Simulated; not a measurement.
An input meant for SnH(NCO)3 (C3HN3O3Sn) (charge 0, singlet; atoms displaced at random, 0.08 Å in each coordinate).

```yaml
crystal:
  periodic: [false, false, false]
  atoms:
    - {symbol: Sn, position_ang: [0.026262, 0.069767, 1.187282]}
    - {symbol: H, position_ang: [0.175105, 0.037770, 2.930342]}
    - {symbol: N, position_ang: [1.761695, -0.103069, 0.525180]}
    - {symbol: C, position_ang: [2.441912, 0.123308, -0.481666]}
    - {symbol: O, position_ang: [3.186451, 0.008011, -1.420357]}
    - {symbol: N, position_ang: [-0.867450, 1.625660, 0.525464]}
    - {symbol: C, position_ang: [-1.444496, 2.117712, -0.508851]}
    - {symbol: O, position_ang: [-1.643599, 2.752709, -1.433973]}
    - {symbol: N, position_ang: [-1.023759, -1.607899, 0.627115]}
    - {symbol: C, position_ang: [-1.332178, -2.110264, -0.362734]}
    - {symbol: O, position_ang: [-1.804807, -2.809484, -1.403141]}
basis:
  gaussian: {orbitals: x2c-TZVPPall}
magnetization: {spin_polarized: true, initial_magnetization: 1}
hamiltonian: {xc: {name: rPW86-PBE}, dispersion: d3bj}
scf: {lower_state_search: off}
output: {forces: true}
```

```sh
$ dft run in.yaml --threads 2 --pin off --events-out ev --progress --plain --max-ram 22528MiB --backend cuda --devices 0, --max-vram 18GiB
```

Shortened log:

```
Error: a molecule whose nuclei and cores have a total charge of 114 cannot have a net charge of 0 together with 1 unpaired electrons
```

(1) Something in this input is off. What?

## Answers

(1) The number of unpaired electrons doesn't fit the electron count. The input was rejected before any iteration.

Run time: the calculation behind this (11 atoms in its input) lasted 0.05 s of wall time on one NVIDIA H100 GPU, with 2 threads of AMD EPYC 7R13. The host and GPU were shared, so the time is rough. The program was a development build.
